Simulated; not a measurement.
Steps of a relaxation of `N[CH](F)[SnH3]` with RKS PBE0-D4/def2-TZVP.

```sh
$ dft run in.yaml --threads 4 --pin off --events-out ev --progress --plain --max-ram 10444MiB
```

```yaml
crystal:
  periodic: [false, false, false]
  atoms:
    - {symbol: N, position_ang: [-0.190140, 1.461410, -0.583899]}
    - {symbol: C, position_ang: [-0.219002, 0.069412, -0.800924]}
    - {symbol: F, position_ang: [0.790851, -0.406330, -1.687974]}
    - {symbol: Sn, position_ang: [0.066252, -0.998982, 1.106009]}
    - {symbol: H, position_ang: [-0.369516, 2.009422, -1.435623]}
    - {symbol: H, position_ang: [0.686070, 1.786973, -0.160490]}
    - {symbol: H, position_ang: [-1.189736, -0.213515, -1.261767]}
    - {symbol: H, position_ang: [0.465784, -2.655830, 0.824508]}
    - {symbol: H, position_ang: [-1.344309, -0.895149, 2.101269]}
    - {symbol: H, position_ang: [1.386845, -0.208612, 1.901892]}
basis:
  gaussian: {orbitals: def2-TZVP}
hamiltonian: {xc: pbe0, dispersion: d4}
relax: {f_tol: 0.005, max_steps: 150}
```

Positions (Å) and forces (eV/Å) along the path, 10 of 10 steps:

```xyz
10
step=1 energy=-11169.0715 eV
N    -0.190    1.461   -0.584    0.510    0.260   -0.435
C    -0.219    0.069   -0.801   -0.331   -0.254    0.135
F     0.791   -0.406   -1.688   -0.305    0.243    0.157
Sn    0.066   -0.999    1.106    0.065    0.009    0.014
H    -0.370    2.009   -1.436    0.102   -0.357    0.501
H     0.686    1.787   -0.160   -0.545   -0.223   -0.238
H    -1.190   -0.214   -1.262    0.586    0.167    0.173
H     0.466   -2.656    0.825   -0.085    0.291    0.034
H    -1.344   -0.895    2.101    0.231   -0.011   -0.210
H     1.387   -0.209    1.902   -0.228   -0.126   -0.132
10
step=2 energy=-11169.1046 eV
N    -0.187    1.450   -0.576    0.183    0.139   -0.116
C    -0.221    0.059   -0.768   -0.127    0.055   -0.201
F     0.770   -0.400   -1.676   -0.021    0.019    0.000
Sn    0.083   -0.992    1.104   -0.050    0.046   -0.085
H    -0.360    1.978   -1.429    0.004   -0.122    0.159
H     0.680    1.775   -0.159   -0.164   -0.059   -0.045
H    -1.178   -0.215   -1.230    0.141    0.020    0.101
H     0.455   -2.615    0.810    0.058   -0.179   -0.031
H    -1.324   -0.883    2.038   -0.161    0.009    0.127
H     1.367   -0.209    1.889    0.136    0.072    0.091
10
step=3 energy=-11169.1108 eV
N    -0.182    1.454   -0.583    0.077   -0.002   -0.026
C    -0.217    0.063   -0.774   -0.044    0.029   -0.088
F     0.767   -0.394   -1.689   -0.038    0.008    0.054
Sn    0.076   -0.993    1.105    0.025    0.011   -0.007
H    -0.363    1.978   -1.431   -0.024   -0.027    0.016
H     0.680    1.780   -0.168   -0.027   -0.009    0.020
H    -1.174   -0.214   -1.224    0.029    0.002    0.015
H     0.462   -2.624    0.809    0.001   -0.020   -0.002
H    -1.336   -0.887    2.056   -0.014   -0.001   -0.001
H     1.369   -0.213    1.902    0.014    0.008    0.020
10
step=4 energy=-11169.1112 eV
N    -0.181    1.454   -0.585    0.031   -0.021   -0.021
C    -0.222    0.064   -0.776    0.039    0.020    0.012
F     0.763   -0.399   -1.687   -0.018    0.008   -0.001
Sn    0.081   -0.990    1.104   -0.015   -0.012    0.010
H    -0.360    1.979   -1.432   -0.020    0.004   -0.008
H     0.679    1.777   -0.165   -0.003    0.002    0.016
H    -1.178   -0.210   -1.227   -0.005   -0.008    0.008
H     0.466   -2.625    0.808   -0.001    0.017    0.002
H    -1.337   -0.888    2.050    0.011   -0.004   -0.003
H     1.373   -0.212    1.911   -0.018   -0.004   -0.015
10
step=5 energy=-11169.1115 eV
N    -0.178    1.454   -0.586    0.020   -0.019   -0.013
C    -0.220    0.064   -0.775    0.020    0.013    0.005
F     0.761   -0.399   -1.689   -0.011    0.001    0.003
Sn    0.080   -0.991    1.104   -0.003   -0.003    0.006
H    -0.362    1.979   -1.432   -0.012    0.003   -0.003
H     0.682    1.779   -0.167   -0.001    0.002    0.011
H    -1.178   -0.211   -1.221   -0.011   -0.001   -0.005
H     0.467   -2.625    0.808    0.002    0.008    0.001
H    -1.338   -0.892    2.050    0.005   -0.001   -0.003
H     1.369   -0.211    1.911   -0.007   -0.003   -0.003
10
step=6 energy=-11169.1117 eV
N    -0.168    1.453   -0.587    0.006    0.002    0.013
C    -0.223    0.064   -0.775   -0.004    0.010   -0.008
F     0.747   -0.409   -1.695    0.004   -0.005   -0.006
Sn    0.079   -0.991    1.104   -0.001    0.007    0.002
H    -0.357    1.983   -1.429   -0.002   -0.008   -0.002
H     0.693    1.774   -0.167    0.001   -0.002   -0.001
H    -1.186   -0.202   -1.215    0.000   -0.003    0.002
H     0.484   -2.621    0.810   -0.001    0.003   -0.001
H    -1.344   -0.903    2.043    0.002   -0.004    0.001
H     1.358   -0.199    1.915   -0.004   -0.001    0.001
10
step=7 energy=-11169.1118 eV
N    -0.162    1.452   -0.588   -0.006    0.013    0.011
C    -0.224    0.065   -0.776   -0.009    0.000   -0.004
F     0.739   -0.414   -1.701    0.002   -0.002   -0.001
Sn    0.079   -0.990    1.104   -0.001   -0.003    0.006
H    -0.355    1.984   -1.428    0.004   -0.005   -0.003
H     0.701    1.771   -0.170    0.003   -0.002   -0.004
H    -1.191   -0.198   -1.211    0.005   -0.001    0.002
H     0.492   -2.616    0.809    0.005   -0.002   -0.001
H    -1.345   -0.914    2.042   -0.004    0.002   -0.003
H     1.349   -0.191    1.922    0.001   -0.001   -0.003
10
step=8 energy=-11169.1118 eV
N    -0.159    1.452   -0.588   -0.010    0.011    0.006
C    -0.225    0.065   -0.775   -0.005   -0.006    0.002
F     0.734   -0.418   -1.701   -0.001    0.002    0.000
Sn    0.078   -0.989    1.105    0.004   -0.003   -0.006
H    -0.353    1.984   -1.427    0.005   -0.001   -0.005
H     0.706    1.769   -0.172    0.005   -0.002   -0.004
H    -1.194   -0.195   -1.207    0.004    0.002    0.000
H     0.500   -2.613    0.808    0.000   -0.003    0.003
H    -1.349   -0.918    2.038    0.002    0.000    0.001
H     1.347   -0.188    1.922   -0.004    0.001    0.002
10
step=9 energy=-11169.1118 eV
N    -0.158    1.454   -0.587    0.002   -0.006    0.005
C    -0.228    0.066   -0.774   -0.001    0.003   -0.009
F     0.728   -0.418   -1.703    0.000   -0.001    0.000
Sn    0.078   -0.990    1.104   -0.002    0.001    0.005
H    -0.348    1.984   -1.429    0.000    0.001    0.001
H     0.710    1.766   -0.175    0.000    0.004   -0.002
H    -1.198   -0.192   -1.204    0.000   -0.002    0.001
H     0.506   -2.613    0.809    0.000    0.002   -0.001
H    -1.350   -0.924    2.036    0.000   -0.002    0.001
H     1.342   -0.184    1.926    0.000    0.000    0.000
10
step=10 energy=-11169.1118 eV
N    -0.156    1.454   -0.587   -0.001    0.001   -0.004
C    -0.228    0.066   -0.774    0.002    0.001    0.002
F     0.727   -0.419   -1.703    0.000    0.000   -0.001
Sn    0.078   -0.990    1.105    0.000   -0.001    0.001
H    -0.348    1.984   -1.428    0.001   -0.001    0.001
H     0.712    1.766   -0.176   -0.002   -0.003    0.000
H    -1.199   -0.191   -1.204    0.000    0.002    0.001
H     0.507   -2.612    0.809    0.000    0.000    0.000
H    -1.351   -0.926    2.036    0.000    0.000    0.000
H     1.340   -0.182    1.926    0.000    0.000    0.000
```

Run time 28 s (4 threads of an Arm Neoverse V2 on a shared host); peak host memory 0.43 GiB.
